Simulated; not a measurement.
`C#[C][Na]` + `CS[SiH2]S` → `C[S][Na]` + `C#C[SiH2]S` at 298.15 K and 1 bar (redistribution).

Program: an electronic-structure code. Geometries: PBE0-D4/def2-TZVP. ΔE: electronic, gas phase. CCSD(T)/CBS adds triple-zeta CCSD(T) − MP2 to the extrapolated MP2 energy (def2 sets, frozen cores). For Na outer-core shells are correlated without core-valence functions, which leaves a few kJ/mol of doubt a bond. One conformer a species, not always the lowest.

| species | CCSD(T)/CBS energy (Eh) | H − E (kJ/mol) | S (J/(mol·K)) |
| --- | --- | --- | --- |
| `C#[C][Na]` | -238.72285 | 58.5 | 257.2 |
| `CS[SiH2]S` | -1126.34514 | 195.4 | 352.1 |
| `C[S][Na]` | -599.74600 | 115.2 | 305.0 |
| `C#C[SiH2]S` | -765.33192 | 138.8 | 325.0 |

H − E and S are ideal-gas, rigid-rotor, harmonic terms from PBE0-D4/def2-TZVP, for one conformer and one mirror image of each species. 1 Eh = 2625.50 kJ/mol, R = 8.31446 J/(mol·K).

**Question.** By hand: ΔE, ΔH, ΔS and ΔG.

**Answer.** ΔE = (-599.74600) + (-765.33192) − (-238.72285) − (-1126.34514) = -0.00993 Eh = -26.1 kJ/mol. Δ(H − E) = 115.2 + 138.8 − 58.5 − 195.4 = 0.1, so ΔH = -26.0 kJ/mol. ΔS = 305.0 + 325.0 − 257.2 − 352.1 = 20.7 J/(mol·K). ΔG = -26.0 − 298.15 × (20.7)/1000 = -32.2 kJ/mol.

**Question.** By hand: the equilibrium constant, and the temperature at which ΔG would vanish if ΔH and ΔS stayed fixed.

**Answer.** log₁₀ K = −ΔG/(RT ln 10) = 5.6. ΔH and −TΔS have one sign here, so there is no such temperature.

ΔH outweighs TΔS. A doubt of 5 kJ/mol in ΔE shifts log₁₀ K by 0.9 here. Other conformers and mirror images would add mixing entropy, several J/(mol·K) or more a flexible species. These are equilibria of isolated gas molecules and say nothing of rates. Largest T1 diagnostic: 0.013 (customary marks: 0.02 for closed shells, 0.045 for open ones).

Wall-clock times of runs on species here (4 to 10 atoms): PBE0-D4/def2-TZVP relaxation (4 runs), 6 to 43 s each; PBE0-D4/def2-TZVP vibrational analysis (4 runs), 30 s to 2.7 min each. They ran on 2 threads of AMD EPYC 7B13 or Arm Neoverse V1 (where recorded). Some hosts were shared with other jobs. The program was a development build.
